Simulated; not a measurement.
Results of a calculation; reference values are marked as such.
Species: neutral flerovium. Configuration: [Rn] 5f14 6d10 7s2 7p2 (a chosen configuration; the ground configuration is not known). Code: a radial shooting solver on a logarithmic mesh with Libxc functionals. Model: scalar-relativistic Kohn-Sham, LDA (Slater exchange, Perdew-Wang correlation), spin-polarised, spherical densities, finite nucleus; open shells are filled with parallel spins first (spin-orbit coupling, left out, can overturn this in heavy ions); Fermi nuclear charge, rms radius 6.1 fm (estimated from 0.836 A^(1/3) + 0.57 fm); hard spherical wall at 3.5 bohr.

Unscreened Slater integrals over Kohn-Sham orbitals (eV). They are taken over the spin-up orbitals. Empty in this configuration: 6f.

\begin{tabular}{lr}
integral & value \\ \hline
F0(7p,7p) & 11.281 \\
F2(7p,7p) & 6.6660 \\
F0(7p,7s) & 11.819 \\
G1(7p,7s) & 7.0495 \\
F0(7p,6d) & 12.630 \\
F2(7p,6d) & 5.6643 \\
G1(7p,6d) & 2.8181 \\
G3(7p,6d) & 2.4552 \\
F0(7p,6p) & 13.397 \\
F2(7p,6p) & 4.4344 \\
G0(7p,6p) & 0.83852 \\
G2(7p,6p) & 1.2054 \\
F0(7p,6f) & 11.426 \\
F2(7p,6f) & 6.7019 \\
G2(7p,6f) & 5.8711 \\
G4(7p,6f) & 4.4277 \\
F0(7s,7s) & 12.621 \\
F0(7s,6d) & 13.795 \\
G2(7s,6d) & 5.0867 \\
F0(7s,6p) & 14.780 \\
G1(7s,6p) & 1.9836 \\
F0(7s,6f) & 12.075 \\
G3(7s,6f) & 5.6587 \\
F0(6d,6d) & 16.074 \\
F2(6d,6d) & 8.6703 \\
F4(6d,6d) & 5.8504 \\
F0(6d,6p) & 18.205 \\
F2(6d,6p) & 9.0430 \\
G1(6d,6p) & 10.202 \\
G3(6d,6p) & 6.4389 \\
F0(6d,6f) & 12.967 \\
F2(6d,6f) & 6.3242 \\
F4(6d,6f) & 4.0043 \\
G1(6d,6f) & 6.6468 \\
G3(6d,6f) & 4.2342 \\
G5(6d,6f) & 3.0572 \\
F0(6p,6p) & 21.999 \\
F2(6p,6p) & 12.041 \\
F0(6p,6f) & 13.655 \\
F2(6p,6f) & 4.7945 \\
G2(6p,6f) & 2.1843 \\
G4(6p,6f) & 1.5325 \\
F0(6f,6f) & 11.644 \\
F2(6f,6f) & 6.9911 \\
F4(6f,6f) & 4.9342 \\
F6(6f,6f) & 3.7665 \\
\end{tabular}

Derived for the open shells (J is the average intra-shell exchange parameter used in DFT+U). 7p: J = F2/5 = 1.333 eV.

Run time: the calculation behind this took 0.46 s of wall time on one thread (processor not recorded).
